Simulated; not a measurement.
Input (HF/def2-TZVP):

Input:
```yaml
crystal:
  periodic: [false, false, false]
  atoms:
    - {symbol: Ta, position_ang: [-0.00000000, -0.00000000, -0.13492245]}
    - {symbol: C, position_ang: [0.00000000, 0.00000000, 1.64155649]}
basis:
  gaussian:
    orbitals: def2-TZVP
hamiltonian:
  xc: {name: HF}
magnetization: {spin_polarized: true, initial_magnetization: 3}
relax: {f_tol: 0.003, max_steps: 100}
```

Output:

```
Functional definition: HF
integrals: 0.02 GiB planned
621 factors; integrals over basis functions are off by at most 3.9e-4 eV
mean field: 0.13 GiB planned
mean field evaluation 1: about -2553.3752 eV, gradient 3.2e1 eV
mean field evaluation 2: about -2553.3774 eV, gradient 3.2e1 eV
mean field evaluation 4: about -2558.7856 eV, gradient 2.8e0 eV
mean field evaluation 8: about -2558.9106 eV, gradient 4.1e-1 eV
mean field evaluation 16: about -2559.1675 eV, gradient 1.5e-5 eV
mean field evaluation 32: about -2516.8273 eV, gradient 6.8e2 eV
mean field evaluation 64: about -2559.1042 eV, gradient 7.1e-1 eV
mean field evaluation 96: about -2556.0380 eV, gradient 4.6e0 eV
mean field evaluation 128: about -2558.4771 eV, gradient 3.6e-1 eV
mean field evaluation 160: about -2558.4555 eV, gradient 5.1e0 eV
mean field evaluation 192: about -2554.3374 eV, gradient 9.2e0 eV
mean field evaluation 224: about -2558.9787 eV, gradient 2.8e0 eV
mean field evaluation 256: about -2558.9397 eV, gradient 1.3e0 eV
mean field evaluation 288: about -2558.0726 eV, gradient 1.3e0 eV
mean field evaluation 320: about -2558.3584 eV, gradient 1.1e0 eV
mean field evaluation 352: about -2558.0901 eV, gradient 2.5e0 eV
mean field evaluation 384: about -2556.4985 eV, gradient 9.5e0 eV
mean field evaluation 416: about -2557.9531 eV, gradient 5.6e0 eV
mean field evaluation 448: about -2558.1752 eV, gradient 4.6e0 eV
mean field evaluation 480: about -2546.4175 eV, gradient 1.9e1 eV
mean field -2559.16746736 eV, -94.0476697594 hartree, gradient 2.4e-5 eV, S^2 4.334109; 22 other end points of the search recorded, 0 dependent functions left out
the calculation of the forces begins
reference -2559.16746736 eV, -94.0476697594 hartree; 11, 8 occupied and 60, 63 virtual orbitals, 621 factors
relax step   1: F+E_penalty+E_count = -2559.16746736 eV  Δ(F+E_penalty+E_count) = +0.000e0 eV  max|allowed force component| = 2.065e0 eV/Å  Δτ_max = 0.0000 Å  (1498 SCF iters, accepted)
these checks for a lower state are left out or cut short: starts, cluster_reference, orbital_swaps, neighbouring_geometries, increment
integrals: 0.02 GiB planned
621 factors; integrals over basis functions are off by at most 3.1e-4 eV
mean field: 0.13 GiB planned
mean field evaluation 512: about -2559.2433 eV, gradient 1.1e-3 eV
mean field -2559.24334317 eV, -94.0504581440 hartree, gradient 1.4e-5 eV, S^2 4.536974; 1 other end points of the search recorded, 0 dependent functions left out
the calculation of the forces begins
reference -2559.24334317 eV, -94.0504581440 hartree; 11, 8 occupied and 60, 63 virtual orbitals, 621 factors
relax step   2: F+E_penalty+E_count = -2559.24334317 eV  Δ(F+E_penalty+E_count) = -7.588e-2 eV  max|allowed force component| = 1.447e0 eV/Å  Δτ_max = 0.0217 Å  (130 SCF iters, accepted)
these checks for a lower state are left out or cut short: starts, cluster_reference, orbital_swaps, neighbouring_geometries, increment
integrals: 0.02 GiB planned
621 factors; integrals over basis functions are off by at most 2.5e-4 eV
mean field: 0.13 GiB planned
mean field evaluation 544: about -2559.1644 eV, gradient 7.3e-4 eV
mean field -2559.33524856 eV, -94.0538356048 hartree, gradient 7.6e-6 eV, S^2 5.021744; 1 other end points of the search recorded, 0 dependent functions left out
the calculation of the forces begins
reference -2559.33524856 eV, -94.0538356048 hartree; 11, 8 occupied and 60, 63 virtual orbitals, 621 factors
relax step   3: F+E_penalty+E_count = -2559.33524856 eV  Δ(F+E_penalty+E_count) = -9.191e-2 eV  max|allowed force component| = 2.754e-2 eV/Å  Δτ_max = 0.0686 Å  (130 SCF iters, accepted)
these checks for a lower state are left out or cut short: starts, cluster_reference, orbital_swaps, neighbouring_geometries, increment
integrals: 0.02 GiB planned
621 factors; integrals over basis functions are off by at most 2.5e-4 eV
mean field: 0.13 GiB planned
mean field -2559.33528809 eV, -94.0538370576 hartree, gradient 4.6e-6 eV, S^2 5.011892; 1 other end points of the search recorded, 0 dependent functions left out
the calculation of the forces begins
reference -2559.33528809 eV, -94.0538370576 hartree; 11, 8 occupied and 60, 63 virtual orbitals, 621 factors
relax step   4: F+E_penalty+E_count = -2559.33528809 eV  Δ(F+E_penalty+E_count) = -3.953e-5 eV  max|allowed force component| = 5.609e-3 eV/Å  Δτ_max = 0.0018 Å  (99 SCF iters, accepted)
these checks for a lower state are left out or cut short: starts, cluster_reference, orbital_swaps, neighbouring_geometries, increment
integrals: 0.02 GiB planned
621 factors; integrals over basis functions are off by at most 2.5e-4 eV
mean field: 0.13 GiB planned
mean field evaluation 576: about -2559.1597 eV, gradient 4.0e-5 eV
mean field -2559.33528979 eV, -94.0538371200 hartree, gradient 7.7e-6 eV, S^2 5.013557; 1 other end points of the search recorded, 0 dependent functions left out
the calculation of the forces begins
reference -2559.33528979 eV, -94.0538371200 hartree; 11, 8 occupied and 60, 63 virtual orbitals, 621 factors
relax step   5: F+E_penalty+E_count = -2559.33528979 eV  Δ(F+E_penalty+E_count) = -1.699e-6 eV  max|allowed force component| = 1.177e-5 eV/Å  Δτ_max = 0.0003 Å  (104 SCF iters, accepted)
integrals: 0.02 GiB planned
621 factors; integrals over basis functions are off by at most 2.5e-4 eV
mean field: 0.13 GiB planned
mean field evaluation 608: about -2445.3857 eV, gradient 5.4e2 eV
mean field evaluation 640: about -2557.4312 eV, gradient 7.0e-2 eV
mean field evaluation 672: about -2558.5534 eV, gradient 7.9e-4 eV
mean field evaluation 704: about -2559.0625 eV, gradient 8.2e-3 eV
mean field evaluation 736: about -2529.2804 eV, gradient 5.3e2 eV
mean field evaluation 768: about -2559.0682 eV, gradient 5.6e-1 eV
mean field evaluation 800: about -2554.6353 eV, gradient 2.2e1 eV
mean field evaluation 832: about -2559.1730 eV, gradient 4.1e-1 eV
mean field evaluation 864: about -2559.3289 eV, gradient 2.9e-1 eV
mean field evaluation 896: about -2558.7781 eV, gradient 5.8e-1 eV
mean field evaluation 928: about -2557.0663 eV, gradient 7.6e0 eV
mean field evaluation 960: about -2558.1525 eV, gradient 5.7e-1 eV
mean field evaluation 992: about -2557.7162 eV, gradient 9.2e-1 eV
mean field evaluation 1024: about -2557.1609 eV, gradient 6.0e-1 eV
mean field evaluation 1056: about -2558.5458 eV, gradient 1.0e-4 eV
mean field evaluation 1088: about -2558.7584 eV, gradient 2.0e-1 eV
mean field evaluation 1120: about -2555.5219 eV, gradient 4.7e0 eV
mean field evaluation 1152: about -2550.8565 eV, gradient 1.0e1 eV
mean field evaluation 1184: about -2558.4908 eV, gradient 1.1e0 eV
mean field -2559.33528979 eV, -94.0538371200 hartree, gradient 7.7e-6 eV, S^2 5.013557; 26 other end points of the search recorded, 0 dependent functions left out
the calculation of the forces begins
reference -2559.33528979 eV, -94.0538371200 hartree; 11, 8 occupied and 60, 63 virtual orbitals, 621 factors
Total energy: -2559.33528979 eV, -94.0538371200 hartree
Atom 0 at     0.000000    -0.000000    -0.223734 Å, force    -0.000000    -0.000000    -0.000012 eV/Å
Atom 1 at    -0.000000     0.000000     1.730368 Å, force     0.000000     0.000000     0.000012 eV/Å
Dipole moment:     0.000000    -0.000000    -0.754587 e Å
```

The spin state was set by rule; other spins were not relaxed.

The determinant is spin-contaminated: <S^2> is 5.01 against 3.75 for a pure state.
